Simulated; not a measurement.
The numbers below are computed, except where a source is named.
Eu+, 62 electrons, occupied as [Kr] 4d10 4f7 5s2 5p5 6s2 (not the ground configuration). Level of theory: non-relativistic Kohn-Sham, PBE, spin-polarised, spherical densities, point nucleus; open shells are filled with parallel spins first (spin-orbit coupling, left out, can overturn this in heavy ions); relativity is left out, which matters for an element this heavy (a radial shooting solver on a logarithmic mesh with Libxc functionals).

Unscreened Slater integrals over Kohn-Sham orbitals (eV). They are taken over the spin-up orbitals.

F0(6s,6s): 6.5256
F0(6s,4f): 8.4898
G3(6s,4f): 0.30504
F0(6s,5p): 8.0693
G1(6s,5p): 0.58889
F0(6s,5s): 8.1661
G0(6s,5s): 0.36114
F0(4f,4f): 28.951
F2(4f,4f): 13.569
F4(4f,4f): 8.4745
F6(4f,4f): 6.0856
F0(4f,5p): 18.206
F2(4f,5p): 6.2530
G2(4f,5p): 3.2486
G4(4f,5p): 2.5134
F0(4f,5s): 19.825
G3(4f,5s): 3.4986
F0(5p,5p): 15.178
F2(5p,5p): 8.2048
F0(5p,5s): 15.971
G1(5p,5s): 10.963
F0(5s,5s): 16.933

Derived for the open shells (J is the average intra-shell exchange parameter used in DFT+U). 4f: F4/F2 = 0.625, F6/F2 = 0.448, J = (286 F2 + 195 F4 + 250 F6)/6435 = 1.096 eV. 5p: J = F2/5 = 1.641 eV.

Time and hardware: the run behind this needed 0.23 s of wall time on one thread (processor not recorded).
